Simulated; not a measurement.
Reaction (ligand exchange at a Ge–N bond): `O=C=[N][GeH3]` + `C1=CN1` → `[GeH3][N]1C=C1` + `N=C=O`

Computed with an electronic-structure code on PBE0-D4/def2-TZVP structures; ΔE is electronic, products minus reactants. CBS: MP2 limit from def2 TZ/QZ plus the TZ coupled-cluster correction, frozen cores. This one scheme is used for every species. Functionals use def2-TZVPP. For Ge outer-core shells are correlated without core-valence functions, which leaves a few kJ/mol of doubt a bond. Scalar relativity is left out up to krypton. Each species was taken in one conformer, which may not be the lowest.

```csv
level,ΔE (eV)
ωB97M-V,0.60
CCSD/def2-TZVPP,0.65
```

What does CCSD(T)/CBS give? (Estimate.)

The program gave: +0.58 eV. The listed levels differ from it by 0.02, 0.07 eV.

Largest T1 diagnostic among the species: 0.018.

In def2-TZVPP, CCSD(T) changes the Hartree–Fock value by −0.22 eV (the triples alone add −0.04 eV) and MP2 changes it by −0.24 eV. At CCSD(T), def2-SVP lies +0.09 eV from the extrapolated value and def2-TZVPP +0.03 eV. From PBE to PBE0 (25 % exact exchange), in def2-TZVPP and without D4, ΔE moves by +0.09 eV.

CCSD(T)/CBS has its own doubt, a few kJ/mol and more with outer-core shells, so smaller differences from it don't rank the levels.

Wall-clock times of runs on species here (4 to 9 atoms): PBE0-D4/def2-TZVPP single point (4 runs), 0.85 to 3.1 s each; PBE0-D4/def2-TZVP vibrational analysis (4 runs), 16 s to 2.4 min each. They ran on 2 threads of AMD EPYC 7R13 or Arm Neoverse V2 (where recorded). Some hosts were shared, so the times are rough. The program was a development build.
